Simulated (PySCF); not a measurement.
**Distorted geometries of Ho(CH3)3**

Ho(CH3)3 (singlet in the valence; each metal's 4f electrons, 10 of them, lie in its core potential, out of spins and levels). PySCF 2.14.0, RKS B3LYP, Ho lcecp-1-SVP with ECP56, C def2-SVP, H def2-SVP; non-relativistic Hamiltonian with scalar-relativistic core potentials where named; density fitting; no spin-orbit coupling. Relaxed geometry:

```xyz
13

Ho    0.0000    0.0000    0.8014
C     2.2134   -0.0051   -0.0430
H     2.2881    0.6789   -0.9123
H     2.9823    0.3372    0.6809
H     2.5358   -1.0036   -0.3969
C    -1.1023    1.9194   -0.0430
H    -1.7320    1.6421   -0.9123
H    -1.7832    2.4142    0.6809
H    -0.3988    2.6978   -0.3969
C    -1.1111   -1.9144   -0.0430
H    -0.5561   -2.3210   -0.9123
H    -1.1992   -2.7514    0.6809
H    -2.1370   -1.6943   -0.3969
```

Question: Order these distorted geometries by energy above the relaxed one, lowest first.
A.
```xyz
13

Ho   -0.0062    0.1622    0.6360
C     2.0776   -0.0544    0.0104
H     2.3742    0.7667   -1.0384
H     3.2646    0.2611    0.6875
H     2.3555   -1.2244   -0.5783
C    -1.0476    2.0087   -0.0278
H    -1.9316    1.6807   -0.6232
H    -1.5744    2.2560    0.4376
H    -0.3480    2.4686   -0.3518
C    -1.2106   -1.6111   -0.0415
H    -0.3118   -2.4968   -0.7473
H    -1.4484   -2.7390    0.8291
H    -2.1934   -1.4783   -0.4048
```
B.
```xyz
13

Ho    0.0051   -0.0067    0.8497
C     2.1895   -0.0231   -0.0102
H     2.2851    0.6880   -0.9455
H     2.9966    0.2890    0.6400
H     2.5767   -1.0059   -0.3495
C    -1.0964    1.9175   -0.0707
H    -1.8102    1.6586   -0.9575
H    -1.8059    2.4244    0.6944
H    -0.4006    2.7563   -0.3109
C    -1.0804   -1.9570   -0.0609
H    -0.5777   -2.2790   -0.9425
H    -1.1751   -2.7716    0.6772
H    -2.1067   -1.6904   -0.4261
```
C.
```xyz
13

Ho    0.2195    0.1651    0.6759
C     2.3470   -0.0835    0.0171
H     2.3858    0.7577   -0.8723
H     3.0420    0.3891    0.5734
H     2.3406   -0.9773   -0.4399
C    -1.2537    1.9114    0.0316
H    -1.7483    1.7574   -0.9480
H    -1.8674    2.3760    0.7443
H    -0.3066    2.6778   -0.4933
C    -1.2001   -1.9627    0.1198
H    -0.4182   -2.4194   -0.8875
H    -1.2094   -2.8044    0.5763
H    -2.3313   -1.7873   -0.3100
```

Answer: B (0.30 eV), C (3.44 eV), A (10.92 eV).

Question: Which forces (eV/Å) act in the one that lies 0.30 eV up?

Answer: 
```
Ho  -0.38 -0.06 -0.40
C    0.13  0.62 -1.88
H   -0.25 -1.08  1.38
H    0.56  0.58  0.74
H   -0.34 -0.11 -0.20
C   -1.58  0.31  0.25
H    1.25  0.52  1.04
H    0.67 -0.72 -0.69
H   -0.19 -0.35 -0.42
C   -1.04  1.34  0.99
H    0.91 -0.73 -1.02
H    0.01 -0.24 -0.14
H    0.26 -0.10  0.37
```
Forces carry noise of the integration grid, about 0.01 to 0.03 eV/Å.

An lcecp potential fixes the number of 4f electrons, so in runs with it no electron can move into or out of that shell.

Run times: 4 timed runs behind this (inputs of 13 atoms) took 6.3 s to 1.7 min of wall time each, on 2 threads of Arm Neoverse V1. The hosts were shared with other jobs, which can slow a run.
